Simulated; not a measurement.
Relaxation path of C2H8F2Si2 (intended: SMILES F[SiH2]CC[SiH2]F) (flat 2D drawing with 0.05 A of noise). Method: PBE0/def2-TZVP, restricted.

```xyz
14

F     -4.4037    -0.0212     0.0077
Si    -2.6015    -0.0250     0.0863
C     -0.7973     0.0058    -0.0433
C      0.8246     0.1041    -0.1119
Si     2.5761    -0.0191     0.0254
F      4.3042    -0.0383    -0.0273
H     -2.6131    -1.4580     0.0121
H     -2.6019     1.5293    -0.0088
H     -0.8239    -1.0879     0.0326
H     -0.8383     1.0580    -0.0236
H      0.8191    -1.0647     0.0624
H      0.8586     1.1050    -0.0038
H      2.5842     1.4174    -0.0004
H      2.7130    -1.5057    -0.0074
```
Charge 0, spin multiplicity 1.

Energy above the end point at the optimiser's evaluations (trial steps that it rejected included):

```
evaluation | kcal/mol
        1 | ############################## 295.06
        4 | ################### 189.70
        7 | ############## 137.40
       10 | ######### 88.36
       13 | ##### 48.30
       16 | ## 21.30
       18 | # 9.06
       21 |  2.39
       24 |  0.89
       27 |  0.09
       30 |  0.00
       33 |  0.00
```

Distances along the way (Å):

| evaluation | F1–Si2 | Si5–F6 | C4–Si5 |
|---|---|---|---|
| 1 | 1.80 | 1.73 | 1.76 |
| 7 | 1.65 | 1.65 | 1.99 |
| 13 | 1.63 | 1.61 | 1.87 |
| 20 | 1.61 | 1.61 | 1.86 |
| 26 | 1.61 | 1.61 | 1.86 |
| 33 | 1.60 | 1.60 | 1.86 |

Outcome: the intended bonds are there; minimum (C2).
